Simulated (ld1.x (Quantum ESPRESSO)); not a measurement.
# Scattering properties, TM semilocal potential for Bk (Z = 97)

* Element: Bk
* Generator: ld1.x (Quantum ESPRESSO) 7.5
* Type: norm-conserving Troullier–Martins (semilocal form)
* Functional: PBE
* Relativity: scalar-relativistic
* Frozen core: [Xe] 4f14 5d10 6s2
* Valence charge: 17
* Reference configuration: 5f9 6p6 6d1 7s1 7p0
* Partial waves: 7s (bound): rc 3.15 bohr; 6p (bound): rc 2.75 bohr; 5f (bound): rc 0.90 bohr; 6d (bound): rc 4.00 bohr
* Local potential: the d channel
* Core correction: none

The phase is arctan(r·u′/u) with u = r·R(r), unwrapped; energies in Ry, scanned from -4 to 5 Ry. A pole is an energy at which the radial function vanishes at the test radius. The pseudo phase is shifted by a multiple of π to meet the all-electron one at the reference energy, and phase errors are pseudo minus all-electron; the curves can meet again beyond the range given. Levels narrower than the energy grid can be missing from the lists of poles. Where the grid stepped over a known ghost or core level, its pole and its step of π were put in at the level’s energy. n/a: not evaluated, since a narrow level or a reset projector energy made the automatic matching unsafe.

Question: For each channel, where are the poles, and over which energies does the pseudopotential scatter like the atom?

Answer:

```csv
channel,radius (bohr),reference energy (Ry),"poles, all-electron","poles, pseudo",unbroken range about the reference energy with phases within 0.05 rad,phase error 1 Ry above the reference energy (rad)
s,4.34,-0.29,"-3.98, 0.21, 3.30","0.20, 2.68",-4.0 to 1.0,-0.015
p,4.34,-1.73,"1.04, 4.50","0.89, 3.81",n/a,n/a
d,4.34,-0.06,"0.19, 2.45","0.19, 2.50",below 0.9,+0.076
f,4.34,-0.25,"-0.24, 1.75, 4.62","-0.24, 1.75, 4.61",the whole range,+0.000
```

Phases in the s channel:

```
E (Ry)  all-electron  pseudo
 -4.00         4.588   1.449
 -3.76         1.445   1.445
 -3.52         1.440   1.440
 -3.28         1.435   1.435
 -3.04         1.429   1.429
 -2.80         1.421   1.421
 -2.56         1.413   1.413
 -2.32         1.403   1.403
 -2.08         1.391   1.391
 -1.84         1.376   1.375
 -1.60         1.355   1.355
 -1.36         1.327   1.327
 -1.12         1.283   1.283
 -0.88         1.205   1.204
 -0.64         1.010   1.009
 -0.40         0.080   0.079
 -0.16        -1.233  -1.234
  0.08        -1.503  -1.506
  0.32        -1.613  -1.617
  0.56        -1.689  -1.698
  0.80        -1.766  -1.787
  1.04        -1.879  -1.939
  1.28        -2.121  -2.391
  1.52        -2.952  -3.812
  1.76        -4.076  -4.380
  2.00        -4.407  -4.546
  2.24        -4.534  -4.626
  2.48        -4.601  -4.678
  2.72        -4.645  -4.719
  2.96        -4.677  -4.759
  3.20        -4.703  -4.806
  3.44        -4.726  -4.879
  3.68        -4.748  -5.056
  3.92        -4.771  -6.186
  4.16        -4.796  -7.496
  4.40        -4.829  -7.690
  4.64        -4.874  -7.763
  4.88        -4.950  -7.804
```

The run behind this took 5.8 s of wall time on one thread (processor not recorded).
